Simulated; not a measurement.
All-electron atom: No3+ in [Hg] 5f13 6p4 6f2 (not the ground configuration).

All-electron calculation, scalar-relativistic Kohn-Sham, BLYP, spin-polarised, spherical densities, finite nucleus; open shells are filled with parallel spins first (spin-orbit coupling, left out, can overturn this in heavy ions); Fermi nuclear charge, rms radius 5.9 fm (estimated from 0.836 A^(1/3) + 0.57 fm). Program: a radial shooting solver on a logarithmic mesh with Libxc functionals.

Energy parts (Ry):
total: -73075.3956
kinetic: 90307.4672
electron-nucleus: -188715.8066
Hartree: 26475.3098
exchange-correlation: -1142.3660

Orbitals (lengths in bohr, moments of r in powers of bohr; r(90%) holds 90 % of the orbital's charge):
| orbital | occ. | eigenvalue (Ry) | r(90%) | <r^2> | <r> |
|---|---|---|---|---|---|
| 1s up | 1 | -11024.61 | 0.0218 | 0.0001927 | 0.01161 |
| 1s down | 1 | -11024.60 | 0.0218 | 0.0001927 | 0.01161 |
| 2s up | 1 | -2150.772 | 0.0765 | 0.002837 | 0.04870 |
| 2s down | 1 | -2150.768 | 0.0765 | 0.002837 | 0.04870 |
| 2p up | 3 | -1712.992 | 0.0770 | 0.002706 | 0.04691 |
| 2p down | 3 | -1712.985 | 0.0770 | 0.002706 | 0.04691 |
| 3s up | 1 | -562.6279 | 0.186 | 0.01824 | 0.1261 |
| 3s down | 1 | -562.6106 | 0.186 | 0.01824 | 0.1261 |
| 3p up | 3 | -443.8674 | 0.199 | 0.02051 | 0.1329 |
| 3p down | 3 | -443.8489 | 0.199 | 0.02051 | 0.1329 |
| 3d up | 5 | -356.8661 | 0.188 | 0.01727 | 0.1216 |
| 3d down | 5 | -356.8504 | 0.188 | 0.01727 | 0.1216 |
| 4s up | 1 | -153.8530 | 0.386 | 0.08242 | 0.2703 |
| 4s down | 1 | -153.8373 | 0.386 | 0.08242 | 0.2703 |
| 4p up | 3 | -115.2362 | 0.426 | 0.09940 | 0.2959 |
| 4p down | 3 | -115.2216 | 0.426 | 0.09939 | 0.2959 |
| 4d up | 5 | -82.08197 | 0.450 | 0.1073 | 0.3057 |
| 4d down | 5 | -82.06600 | 0.450 | 0.1073 | 0.3056 |
| 4f up | 7 | -48.98304 | 0.451 | 0.1006 | 0.2945 |
| 4f down | 7 | -48.96284 | 0.451 | 0.1005 | 0.2945 |
| 5s up | 1 | -38.18165 | 0.768 | 0.3326 | 0.5455 |
| 5s down | 1 | -38.12851 | 0.768 | 0.3324 | 0.5453 |
| 5p up | 3 | -25.71557 | 0.881 | 0.4329 | 0.6210 |
| 5p down | 3 | -25.65485 | 0.881 | 0.4324 | 0.6207 |
| 5d up | 5 | -14.25350 | 1.04 | 0.5803 | 0.7150 |
| 5d down | 5 | -14.18124 | 1.03 | 0.5784 | 0.7139 |
| 5f up | 7 | -3.81502 | 1.53 | 1.146 | 0.9809 |
| 5f down | 6 | -3.70936 | 1.53 | 1.136 | 0.9763 |
| 6s up | 1 | -8.03067 | 1.67 | 1.549 | 1.179 |
| 6s down | 1 | -7.88978 | 1.67 | 1.545 | 1.177 |
| 6p up | 3 | -5.02182 | 2.08 | 2.362 | 1.454 |
| 6p down | 1 | -4.87441 | 2.09 | 2.383 | 1.459 |
| 6f up | 2 | -0.98126 | 5.61 | 16.72 | 3.860 |

The highest occupied level is 6f up at -13.351 eV. The electron density at the nucleus is 1.637e+07 e/bohr^3 (large components only). Spin moment in Bohr magnetons: 5. Summed over all electrons, <r^2> = 73.50 bohr^2, which gives a Langevin (diamagnetic) susceptibility term of -58.2 x 10^-6 cm^3/mol.

Cost: the calculation behind this took 0.35 s (wall time) on one thread (processor not recorded).
